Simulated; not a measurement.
Fm XLVIII, 53 electrons, occupied as [Kr] 4d10 4f7. Method: scalar-relativistic Kohn-Sham, BLYP, spin-polarised, spherical densities, finite nucleus; open shells are filled with parallel spins first (spin-orbit coupling, left out, can overturn this in heavy ions); Fermi nuclear charge, rms radius 5.89 fm (estimated from 0.836 A^(1/3) + 0.57 fm); computed with a radial shooting solver on a logarithmic mesh with Libxc functionals.

Unscreened Slater integrals over Kohn-Sham orbitals (hartree). They are taken over the spin-up orbitals.

F0(4f,4f): 3.3099
F2(4f,4f): 1.7712
F4(4f,4f): 1.1606
F6(4f,4f): 0.85078
F0(4f,4d): 3.1456
F2(4f,4d): 1.5660
F4(4f,4d): 1.0164
G1(4f,4d): 1.5936
G3(4f,4d): 1.1040
G5(4f,4d): 0.81254
F0(4f,4p): 3.1617
F2(4f,4p): 1.5957
G2(4f,4p): 1.2636
G4(4f,4p): 0.92859
F0(4f,4s): 3.2912
G3(4f,4s): 1.1850
F0(4d,4d): 3.0571
F2(4d,4d): 1.5564
F4(4d,4d): 1.0584
F0(4d,4p): 3.0680
F2(4d,4p): 1.5697
G1(4d,4p): 1.9614
G3(4d,4p): 1.2526
F0(4d,4s): 3.1747
G2(4d,4s): 1.5761
F0(4p,4p): 3.0872
F2(4p,4p): 1.6042
F0(4p,4s): 3.1933
G1(4p,4s): 2.1174
F0(4s,4s): 3.3172

Derived for the open shells (J is the average intra-shell exchange parameter used in DFT+U). 4f: F4/F2 = 0.655, F6/F2 = 0.480, J = (286 F2 + 195 F4 + 250 F6)/6435 = 0.1469 hartree.

Cost: the calculation behind this needed 0.27 s of wall time on one thread (processor not recorded).
